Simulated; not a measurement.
One start relaxed at several levels (unnamed code in def2-TZVPD with def2 ECPs; no orbitals frozen; the program runs unrestricted): [TaH4]−, multiplicity 3.

```xyz
5

Ta    -0.0162    -0.0046     0.0471
H     -0.0065    -0.0300     1.9546
H      1.8802    -0.0019    -0.7055
H     -0.9470     1.6441    -0.6788
H     -0.9104    -1.6076    -0.6174
```
Charge -1, spin multiplicity 3.

MP2 started from a stationary point reached with r2SCANh/def2-TZVPD with def2 ECPs; CCSD(T) started from a stationary point reached with r2SCANh/def2-TZVPD with def2 ECPs. Bonds are judged by distance (1.2 times the sum of covalent radii, 1.32 for bridging hydrogen, 1.5 where pieces are held stiffly; atoms across a flat four-ring of two O, N, S or halogen bridges, and doubly bridged s-block atoms, are not joined).

The multiplicity alone is fixed; the levels may sit in different spatial states.

```csv
level,first stationary point,lowering from it (kcal/mol),final structure,point group,Ta–H bonds (Å),lowest mode (cm⁻¹),"rough cost (core-s, shared machine)"
r2SCANh,minimum,0.0,"same bonds, tetrahedral",Td,1.839,384,70
CAM-B3LYP,minimum,0.0,"same bonds, tetrahedral",Td,1.848,374,70
MP2,minimum,0.0,"same bonds, tetrahedral",Td,1.835,324,100 (from a pre-relaxed start)
CCSD(T),not tested (no Hessian),0.0,"same bonds, tetrahedral",Td,1.849,-,2000 (from a pre-relaxed start)
```

Spin–orbit coupling is left out, which matters for heavy atoms.
r2SCANh, CAM-B3LYP, MP2: No other multiplicity that converged ends lower.
r2SCANh: At the end point <S²> = 2.02.
CAM-B3LYP: At the end point <S²> = 2.01.
MP2, CCSD(T): At the end point <S²> of the reference = 2.02.
CCSD(T): Frozen orbitals beyond the core potentials: 0.
